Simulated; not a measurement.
The numbers below are computed, except where a source is named.
All-electron atom: No+ in [Rn] 5f14 7s0.75 7p0.25 (fractional occupations, a model configuration).

Code: a radial shooting solver on a logarithmic mesh with Libxc functionals. Model: Dirac Kohn-Sham, LDA (Slater exchange, Perdew-Zunger correlation), spin-unpolarised, spherical densities, finite nucleus; open shells fill j = l - 1/2 first; Fermi nuclear charge, rms radius 5.9 fm (estimated from 0.836 A^(1/3) + 0.57 fm).

Energy parts (hartree):
total: -36741.7360
kinetic: 47966.6923
electron-nucleus: -97631.1166
Hartree: 13487.9751
exchange-correlation: -565.2868

Orbitals (lengths in bohr, moments of r in powers of bohr):
| orbital | occ. | eigenvalue (hartree) | <r^4> |
|---|---|---|---|
| 1s1/2 | 2 | -5489.206 | 1.111e-07 |
| 2s1/2 | 2 | -1068.080 | 0.00001421 |
| 2p1/2 | 2 | -1035.840 | 7.790e-06 |
| 2p3/2 | 4 | -797.7326 | 0.00001799 |
| 3s1/2 | 2 | -278.2098 | 0.0005052 |
| 3p1/2 | 2 | -262.9656 | 0.0004176 |
| 3p3/2 | 4 | -206.6480 | 0.0007655 |
| 3d3/2 | 4 | -182.5685 | 0.0004710 |
| 3d5/2 | 6 | -171.9126 | 0.0005553 |
| 4s1/2 | 2 | -74.97557 | 0.009771 |
| 4p1/2 | 2 | -67.79468 | 0.009645 |
| 4p3/2 | 4 | -52.36213 | 0.01646 |
| 4d3/2 | 4 | -41.01285 | 0.01626 |
| 4d5/2 | 6 | -38.30537 | 0.01867 |
| 4f5/2 | 6 | -23.33344 | 0.01691 |
| 4f7/2 | 8 | -22.57219 | 0.01805 |
| 5s1/2 | 2 | -17.52204 | 0.1555 |
| 5p1/2 | 2 | -14.50105 | 0.1774 |
| 5p3/2 | 4 | -10.41070 | 0.3089 |
| 5d3/2 | 4 | -5.99003 | 0.4676 |
| 5d5/2 | 6 | -5.39043 | 0.5502 |
| 6s1/2 | 2 | -2.60789 | 3.896 |
| 6p1/2 | 2 | -1.70372 | 6.362 |
| 6p3/2 | 4 | -1.09367 | 14.72 |
| 5f5/2 | 6 | -0.53380 | 4.138 |
| 5f7/2 | 8 | -0.44770 | 5.327 |
| 7s1/2 | 0.75 | -0.37871 | 246.4 |
| 7p1/2 | 0.25 | -0.23869 | 613.1 |
| 7p3/2 | 0 | -0.19089 | 1159 |

The highest occupied level is 7p1/2 at -6.495 eV. Summed over all electrons, <r^2> = 66.66 bohr^2, which gives a Langevin (diamagnetic) susceptibility term of -52.8 x 10^-6 cm^3/mol. The density falls to 0.001 e/bohr^3 at r = 4.34 bohr. The electron density at the nucleus is 1.443e+07 e/bohr^3.

Time and hardware: the calculation behind this took 0.29 s of wall time on one thread of Arm Neoverse N1. The host was shared, so the time is rough.
